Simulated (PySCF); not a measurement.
Work out the structure from these simulated measurements.

Elements present: C, H, N and Si. Monoisotopic mass: 162.0613 u.

| Property | Result |
| --- | --- |
| NMR, other nuclei | isotropic shieldings of nuclei other than C and H, by class: -48 (1 N), 86 (1 N), 403 (1 Si) ppm [GIAO PBE0/pcSseg-1] |
| Rotational structure | rotational constants A, B, C: 1.301, 0.759, 0.612 GHz [PBE0-D3(BJ)/def2-SVP] |
| 1H NMR | chemical shifts (computed TMS as zero) by class: 7.42 (1 H), 7.33 (1 H), 5.34 (1 H), 5.30 (1 H), 5.02 (3 H), 3.29 (2 H), 1.79 (1 H) ppm [GIAO PBE0/pcSseg-1] |
| 13C NMR | chemical shifts (computed TMS as zero) by class: 147.0 (1 C), 144.3 (1 C), 139.1 (1 C), 138.5 (1 C), 116.7 (1 C), 84.1 (1 C), 76.2 (1 C), 28.8 (1 C) ppm [GIAO PBE0/pcSseg-1] |
| Polarisability | 130.1 au [CAM-B3LYP/def2-SVPD] |
| Dipole | 3.22 D [CAM-B3LYP/def2-SVPD] |
| Triplet | lowest triplet excitation (Tamm–Dancoff): 3.29 eV [TDA CAM-B3LYP/def2-SVPD] |

Electronic properties: PySCF, gas phase, density fitting. Levels stand in brackets. Geometry: PBE0-D3(BJ)/def2-SVP, one conformer, isolated molecule. NMR classes are plain means over equivalent atoms (diastereotopic ones count apart unless rotation or inversion swaps them), as if these changed places fast.

Question: Which formula fits the mass and the elements?

Answer: C8H10N2Si (calculated 162.0613). No other formula that holds each of these elements comes within 0.0003 u with a fitting electron parity and a possible valence count.

Question: Propose a structure and show how it fits.

Answer: Numbering: `[CH:1]#[C:2][CH2:3][C:4](=[CH2:5])[c:6]1[cH:7][n:8][cH:9][n:10]1[SiH3:11]`. Its formula, C8H10N2Si, gives 6 degrees of unsaturation: 1 ring and 5 π bonds in the structure found (Kekulé form). 8 carbons fall into 8 classes; from least to most shielded: aromatic CH next to a ring nitrogen [C9] (147.0 ppm), fully substituted alkene carbon [C4] (144.3 ppm), substituted aromatic carbon [C6] (139.1 ppm), aromatic CH next to a ring nitrogen [C7] (138.5 ppm), terminal =CH2 carbon [C5] (116.7 ppm), alkyne carbon [C2] (84.1 ppm), terminal alkyne carbon [C1] (76.2 ppm), allylic carbon [C3] (28.8 ppm). Hydrogen classes from least to most shielded: 1 H on an aromatic CH next to a ring nitrogen, C7 (7.42 ppm), 1 H on an aromatic CH next to a ring nitrogen, C9 (7.33 ppm), 1 H on a terminal =CH2 carbon, C5 (5.34 ppm), 1 H on a terminal =CH2 carbon, C5 (5.30 ppm), 3 H on an SiH3 silicon, Si11 (5.02 ppm), 2 H on an allylic carbon, C3 (3.29 ppm, a mean of values up to 0.5 ppm apart in this geometry), 1 H on a terminal alkyne carbon, C1 (1.79 ppm). The other shieldings belong to: -48 ppm, pyridine-type nitrogen [N8]; 86 ppm, pyrrole-type nitrogen [N10]; 403 ppm, SiH3 silicon [Si11]. The optimised geometry has point group C1 and is an asymmetric top. Structure: `C#CCC(=C)c1cncn1[SiH3]`. Computed isomers that give other values at the same levels: `C=C(C)C#Cc1nccn1[SiH3]` (13C chemical shifts (computed TMS as zero) by class: 139.1 (1 C), 138.1 (1 C), 135.3 (1 C), 129.8 (1 C), 128.2 (1 C), 100.6 (1 C), 89.8 (1 C), 25.9 (1 C) ppm); `C#Cc1cn([SiH2]C2CC2)cn1` (13C chemical shifts (computed TMS as zero) by class: 142.5 (1 C), 132.5 (1 C), 132.0 (1 C), 85.6 (1 C), 81.0 (1 C), 3.9 (2 C), -7.9 (1 C) ppm); `N#CC1([SiH2]n2cccc2)CC1` (13C chemical shifts (computed TMS as zero) by class: 128.5 (2 C), 127.2 (1 C), 119.2 (2 C), 13.8 (2 C), -3.4 (1 C) ppm). The assignments are read from this structure; whether some other isomer fits the data as well wasn't checked.

Shape of the structure used: `[CH:1]#[C:2][CH2:3][C:4](=[CH2:5])[c:6]1[cH:7][n:8][cH:9][n:10]1[SiH3:11]`: C2–C3–C4–C5 -117°, C3–C4–C6–C7 28°.

Wall times with 21 atoms in the input: PBE0/pcSseg-1 NMR shielding (4 runs), 45 s to 2.1 min each; TDDFT CAM-B3LYP/def2-SVPD, 2.3 min; PBE0-D3(BJ)/def2-SVP geometry optimisation, 3.8 min. They ran on one thread of Arm Neoverse N1 or Arm Neoverse V2. Each time covers all that its run computed. The hosts were shared with other jobs, which can slow a run.
